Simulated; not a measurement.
Species: W44+. Configuration: [Ar] 3d10 4s2 (the NIST ground configuration).

Calculated with a radial shooting solver on a logarithmic mesh with Libxc functionals: scalar-relativistic Kohn-Sham, exchange-only PBE, spin-polarised, spherical densities, finite nucleus; Fermi nuclear charge, rms radius 5.3658 fm.

Energy parts (hartree):
part                   energy
total             -14828.6210
kinetic            16457.0881
electron-nucleus  -33946.5530
Hartree             2899.6681
exchange            -238.8241

Orbitals (lengths in bohr, moments of r in powers of bohr):
| orbital | occ. | eigenvalue (hartree) | <1/r> |
|---|---|---|---|
| 1s | 2 | -2633.410 | 87.05 |
| 2s | 2 | -519.6547 | 20.39 |
| 2p | 6 | -464.6790 | 18.48 |
| 3s | 2 | -176.6232 | 7.690 |
| 3p | 6 | -160.2518 | 7.120 |
| 3d | 10 | -142.0727 | 6.731 |
| 4s | 2 | -85.86292 | 3.781 |

The highest occupied level is 4s at -2336.4 eV. Summed over all electrons, <r^2> = 1.120 bohr^2, which gives a Langevin (diamagnetic) susceptibility term of -0.887 x 10^-6 cm^3/mol. The electron density at the nucleus is 1.52e+06 e/bohr^3 (large components only). For comparison, the ionisation energy in NIST's Atomic Spectra Database is 2355 eV (semi-empirical). In exact Kohn-Sham theory the highest level is minus the ionisation energy, but local and semilocal functionals leave it too shallow, through self-interaction and a potential that decays too fast; potentials with the right tail come closer. The density falls to 0.001 e/bohr^3 at r = 0.92 bohr.

Run time: the calculation behind this took 0.15 s on one thread (processor not recorded).
